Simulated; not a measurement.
Program: an electronic-structure code.

input.yaml

```yaml
crystal:
  periodic: [false, false, false]
  atoms:
    - { symbol: C, position_ang: [-0.458621, -1.541672, 0.700668] }
    - { symbol: C, position_ang: [0.476592, -0.477885, 0.02754] }
    - { symbol: O, position_ang: [1.790817, -0.6863, 0.678195] }
    - { symbol: S, position_ang: [0.571574, -0.745209, -1.819471] }
    - { symbol: Si, position_ang: [-0.161869, 1.332516, 0.307519] }
    - { symbol: O, position_ang: [-0.733902, 1.885982, -1.224639] }
    - { symbol: H, position_ang: [-0.496482, -1.421316, 1.784552] }
    - { symbol: H, position_ang: [-1.48112, -1.486271, 0.327355] }
    - { symbol: H, position_ang: [-0.089059, -2.552854, 0.483023] }
    - { symbol: H, position_ang: [2.40951, -0.107895, 0.098026] }
    - { symbol: H, position_ang: [-0.050302, 0.441815, -2.073278] }
    - { symbol: H, position_ang: [-1.164325, 1.373283, 1.331034] }
    - { symbol: H, position_ang: [0.929767, 2.216117, 0.622461] }
    - { symbol: H, position_ang: [-1.72515, 1.685683, -1.238426] }
basis:
  gaussian: { orbitals: STO-3G }
hamiltonian:
  xc: b3lyp
  dispersion: d4
md:
  timestep: 0.5
  n_steps: 25
  ensemble: nve
  temperature: 500.0
  initial_velocities: maxwell_boltzmann
  seed: 910659
  temperature_schedule: [{ n_steps: 10, end_temperature: 100.0 }]
```

Launched with:

```bash
$ dft run input.yaml --threads 1 --pin off --max-ram 2048MiB --backend cpu --events-out ev --progress --plain --runs-dir out
```

Question: What happens when this is run?

Answer: The program refused the input.

```
Error: invalid value for `md.temperature_schedule`: only applies to ensemble: nvt_langevin, nvt_nose_hoover or npt_langevin, whose set-point it moves — drop it or switch ensemble
```

The B3LYP-D4/STO-3G dynamics run behind this (14 atoms in its input) lasted 0.03 s of wall time on one thread of Arm Neoverse V1. The host was shared, and the program was a development build.
